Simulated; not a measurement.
Problem. The plutonium ion Pu23+, configuration [Xe] 4f14 5d3 (the NIST ground configuration). Calculated with a radial shooting solver on a logarithmic mesh with Libxc functionals: non-relativistic Kohn-Sham, PBE, spin-polarised, spherical densities, point nucleus; open shells are filled with parallel spins first (spin-orbit coupling, left out, can overturn this in heavy ions); relativity is left out, which matters for an element this heavy. Some entries of the table are withheld. Estimate them.

orbital  occ.  eigenvalue (eV)  r(max) (bohr)  <1/r> (bohr^-1)
1s up       1        -105598.1        0.01068            93.44
1s down     1        -105598.1        0.01068            93.44
2s up       1        -18847.04        0.05775            22.18
2s down     1        -18846.03        0.05775            22.18
2p up       3        -18266.01        0.04468            22.23
2p down     3        -18265.22        0.04468            22.23
3s up       1        -5182.847         0.1558            8.755
3s down     1        -5182.392         0.1558            8.756
3p up       3        -4897.754         0.1459            8.722
3p down     3        -4897.316         0.1459            8.722
3d up       5        -4365.966         0.1136            8.676
3d down     5        -4365.287         0.1136            8.675
4s up       1        -1709.303         0.3382            4.000
4s down     1        -1708.617         0.3382            4.001
4p up       3        -1576.509         0.3345            3.927
4p down     3        -1575.753         0.3345            3.928
4d up       5        -1328.973         0.3213            3.785
4d down     5        -1328.041         0.3213            3.786
4f up       7        -985.7191            (1)            3.567
4f down     7        -984.7491            (2)            3.569
5s up       1        -745.3984         0.6734            1.990
5s down     1        -740.4633         0.6723            1.993
5p up       3        -689.6057         0.6876            1.925
5p down     3        -684.6366         0.6865            1.927
5d up       3              (3)         0.7174            1.793
5d down     0              (4)         0.7164            1.793

Solution. 
(1) 4f up r(max) (bohr): 0.2706
(2) 4f down r(max) (bohr): 0.2706
(3) 5d up eigenvalue (eV): -589.1426
(4) 5d down eigenvalue (eV): -584.1878

Run time: the calculation behind this took 0.22 s of wall time on one thread (processor not recorded).
